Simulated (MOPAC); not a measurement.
MOPAC input (PM7):

```
PM7 FORCE THERMO(298,298) PRECISE LET GEO-OK AUX(PRECISION=9) THREADS=1
HfO2

Hf    0.07182124 1    0.14390699 1    0.11818413 1
O     0.74514515 1   -0.44742736 1   -1.38729861 1
O    -1.37556022 1   -0.81571595 1    0.34994207 1
```

From the last part of the output:

```
     O    3  11.612258   0.747904  11.999850

          HEAT OF FORMATION =     -87.867532 KCALS/MOLE

          ZERO POINT ENERGY       3.818 KCAL/MOL

           NORMAL COORDINATE ANALYSIS (Total motion = 1 Angstrom)

   Root No.       1         2         3

                 1 A1      1 B2      2 A1

                 320.7    1166.2    1183.8

           1   -0.0394   -0.0522   -0.0304
           2   -0.0507    0.0406   -0.0390
           3    0.0000   -0.0000    0.0000
           4   -0.0178    0.4670    0.4749
           5    0.4676    0.0000   -0.0198
           6   -0.0000   -0.0000    0.0000
           7    0.4575    0.1150   -0.1362
           8    0.0979   -0.4526    0.4553
           9   -0.0000    0.0000   -0.0000

           MASS-WEIGHTED COORDINATE ANALYSIS (NORMAL COORDINATES)

   Root No.       1         2         3

                 1 A1      1 B2      2 A1

                 320.7    1166.2    1183.8

           1   -0.1893   -0.2502   -0.1465
           2   -0.2434    0.1946   -0.1884
           3    0.0000   -0.0000    0.0000
           4   -0.0255    0.6706    0.6861
           5    0.6722    0.0000   -0.0287
           6   -0.0000   -0.0000    0.0000
           7    0.6578    0.1652   -0.1968
           8    0.1408   -0.6500    0.6579
           9   -0.0000    0.0000   -0.0000

          DESCRIPTION OF VIBRATIONS

 VIBRATION          1    1A1         ATOM PAIR     ENERGY CONTRIBUTION    RADIAL
 FREQUENCY           320.71         Hf1 -- O 3         +50.0% ( 56.8%)      3.1%
 TRANSITION DIPOLE   0.5796         Hf1 -- O 2         +50.0% ( 56.8%)      3.1%
 TRAVEL (Ang.)       0.1605
 REDUCED MASS        8.1642
 EFFECTIVE MASS     30.3736
 FORCE CONSTANT      0.4947

 VIBRATION          2    1B2         ATOM PAIR     ENERGY CONTRIBUTION    RADIAL
 FREQUENCY          1166.22         Hf1 -- O 2         +50.0% ( 72.2%)     95.7%
 TRANSITION DIPOLE   4.1409         Hf1 -- O 3         +50.0% ( 72.2%)     95.7%
 TRAVEL (Ang.)       0.0836
 REDUCED MASS        8.2751
 EFFECTIVE MASS     24.4087
 FORCE CONSTANT      6.6310

 VIBRATION          3    2A1         ATOM PAIR     ENERGY CONTRIBUTION    RADIAL
 FREQUENCY          1183.83         Hf1 -- O 2         +50.0% ( 69.6%)     96.5%
 TRANSITION DIPOLE   0.3944         Hf1 -- O 3         +50.0% ( 69.6%)     96.5%
 TRAVEL (Ang.)       0.0860
 REDUCED MASS        7.6934
 EFFECTIVE MASS     20.5829
 FORCE CONSTANT      6.3525

      SYMMETRY NUMBER FOR POINT-GROUP C2v =  2

          SYSTEM IS A GROUND STATE

 HfO2

          MOLECULE IS NOT LINEAR

          THERE ARE  3 GENUINE VIBRATIONS IN THIS SYSTEM
          THIS THERMODYNAMICS CALCULATION IS LIMITED TO
          MOLECULES WHICH HAVE NO INTERNAL ROTATIONS

                    CALCULATED THERMODYNAMIC PROPERTIES
                                          *
   TEMP. (K)   PARTITION FUNCTION   H.O.F.    ENTHALPY  HEAT CAPACITY ENTROPY
                                   KCAL/MOL   CAL/MOLE    CAL/K/MOL  CAL/K/MOL

 298.00  VIB.     0.1279D+01                   270.7455     2.0764     1.3972
         ROT.     0.1610D+05                   888.2803     2.9808    22.2297
         INT.     0.2058D+05                  1159.0258     5.0572    23.6269
         TRA.     0.2952D+28                  1480.4672     4.9680    41.9343
         TOT.                      -87.868    2639.4929    10.0252    65.5611

   *: NOTE: HEATS OF FORMATION ARE RELATIVE TO THE
            ELEMENTS IN THEIR STANDARD STATE AT 298K
              (=  Standard Enthalpy of Formation).

            Hvib:  Zero-point energy is not included.
                   frequencies of less than zero cm-1 are not included.
            Hrot = (3/2)RT
            Htra = (3/2)RT + pV = (5/2)RT

            Heat capacity is Cp, not Cv

          For more information, see: HTTP://OpenMOPAC.net/Manual/thermochemistry.html

           FORCE CONSTANT IN CARTESIAN COORDINATES (Millidynes/A)

    ATOM   CHEMICAL       X               Y               Z
   NUMBER   SYMBOL  FORCE CONSTANT  FORCE CONSTANT  FORCE CONSTANT

      1      Hf       12.507156       11.287737        0.000021
      2       O       11.985230        0.448918        0.000039
      3       O        1.280746       11.153402        0.000039

 **********************
 *                    *
 * JOB ENDED NORMALLY *
 *                    *
 **********************

 == MOPAC DONE ==
```
